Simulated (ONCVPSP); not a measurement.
**Which change was made? (Ac, ONCV)**

actinium, optimised norm-conserving Vanderbilt (ONCV), made with ONCVPSP 4.0.1 (PBE, scalar-relativistic). Core [Xe] 4f14 5d10, reference 6s2 6p6 6d1 7s1.75 7p0.25. Waves: 6s+7s: rc 2.95 bohr, ncon 4, nbas 8, qcut 4 1/bohr, 2 projectors; 6p+7p: rc 3.35 bohr, ncon 5, nbas 9, qcut 4.8 1/bohr, 2 projectors; 6d: rc 4.00 bohr, ncon 4, nbas 9, qcut 4.3 1/bohr, 2 projectors, debl 1.2 Ha; f scattering state at 0.1 Ha: rc 3.45 bohr, ncon 4, nbas 7, qcut 3.8 1/bohr, 2 projectors, debl 3.8 Ha. Local part: polynomial inside 2.55 bohr (lpopt 5, dvloc0 0 Ha). Core correction: polynomial model core, fcfact 0.65.

In the f channel the program set the typed energies aside and used -0.010, 3.790 Ha.

Cutoffs, loose and tight: the cutoffs (Ha) at which the residual kinetic energy of the hardest occupied pseudo-wave falls to 1 and 0.1 mHa per electron. They do not see the model core or the augmentation charge, which bear on the density cutoff. Test errors are all-electron minus pseudo excitation energies from the reference, over the configurations 6s2 6p6 6d1 7s2 7p0; 6s2 6p6 6d1 7s1 7p0; 6s2 6p6 6d1 7s0 7p0; 6s2 6p6 6d0 7s2 7p1; variants that change the core or the reference have their own tests.

The base gives: outcome: generated, projector energies reset by the program; cutoff, loose: 5.0 Ha; cutoff, tight: 7.7 Ha; bound ghosts: none; GHOST(+) flags above zero: none; largest test error (meV): -13.

(1) After one change the result is: outcome: generated, projector energies reset by the program; cutoff, loose: 5.0 Ha; cutoff, tight: 7.7 Ha; bound ghosts: s, p; GHOST(+) flags above zero: p; largest test error (meV): -13. Which change was it?
A. s: rc 4.06
B. reference 6s2 6p6 6d1 7s1; wave 6p+7p: rc 3.35 bohr, ncon 5, nbas 9, qcut 4.8 1/bohr, 2 projectors becomes 6p: rc 3.35 bohr, ncon 5, nbas 9, qcut 4.8 1/bohr, 2 projectors, debl 1.9 Ha
C. local potential polynomial inside 2.35 bohr (lpopt 5, dvloc0 6 Ha)

## Answers

(1) C. The others give: s: rc 4.06 → outcome: generated, projector energies reset by the program; cutoff, loose: 4.2 Ha; cutoff, tight: 7.7 Ha; bound ghosts: none; GHOST(+) flags above zero: none; largest test error (meV): -18 | reference 6s2 6p6 6d1 7s1; wave 6p+7p: rc 3.35 bohr, ncon 5, nbas 9, qcut 4.8 1/bohr, 2 projectors becomes 6p: rc 3.35 bohr, ncon 5, nbas 9, qcut 4.8 1/bohr, 2 projectors, debl 1.9 Ha → outcome: generated, projector energies reset by the program; cutoff, loose: 5.3 Ha; cutoff, tight: 7.7 Ha; bound ghosts: none; GHOST(+) flags above zero: none; largest test error (meV): -56.

Cost: 4 timed runs behind this took 5.6 to 6.5 s of wall time each, on one thread (processor not recorded).
